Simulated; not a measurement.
Species: Cm93+. Configuration: [He] 2s1.

Method: Dirac Kohn-Sham, LB94 model potential, spin-unpolarised, spherical densities, finite nucleus; Fermi nuclear charge, rms radius 5.8153 fm; computed with a radial shooting solver on a logarithmic mesh with Libxc functionals.

Energy parts (eV):
part                  energy
kinetic            456552.70
electron-nucleus  -786584.39
Hartree              5804.44
(The LB94 potential has no energy functional, so no total or exchange-correlation energy is given.)

Orbitals (lengths in bohr, moments of r in powers of bohr; r(max) is where P^2 peaks):
| orbital | occ. | eigenvalue (eV) | r(max) | <r^2> | small-component weight |
|---|---|---|---|---|---|
| 1s1/2 | 2 | -143079.6 | 0.007491 | 0.0002292 | 1.42e-01 |
| 2s1/2 | 1 | -36560.94 | 0.04427 | 0.003122 | 3.60e-02 |

The highest occupied level is 2s1/2 at -36561 eV. Summed over all electrons, <r^2> = 0.003581 bohr^2, which gives a Langevin (diamagnetic) susceptibility term of -0.00284 x 10^-6 cm^3/mol. The density falls to 0.001 e/bohr^3 at r = 0.21 bohr. The electron density at the nucleus is 7.55e+06 e/bohr^3. For comparison, the ionisation energy in NIST's Atomic Spectra Database is 36493 eV (theoretical). In exact Kohn-Sham theory the highest level is minus the ionisation energy, but local and semilocal functionals leave it too shallow, through self-interaction and a potential that decays too fast; potentials with the right tail come closer.

Beside tabulated values, note that spin-unpolarised runs miss the spin-polarisation part of the exchange energy of open shells.

The calculation behind this took 0.03 s of wall time on one thread (processor not recorded).
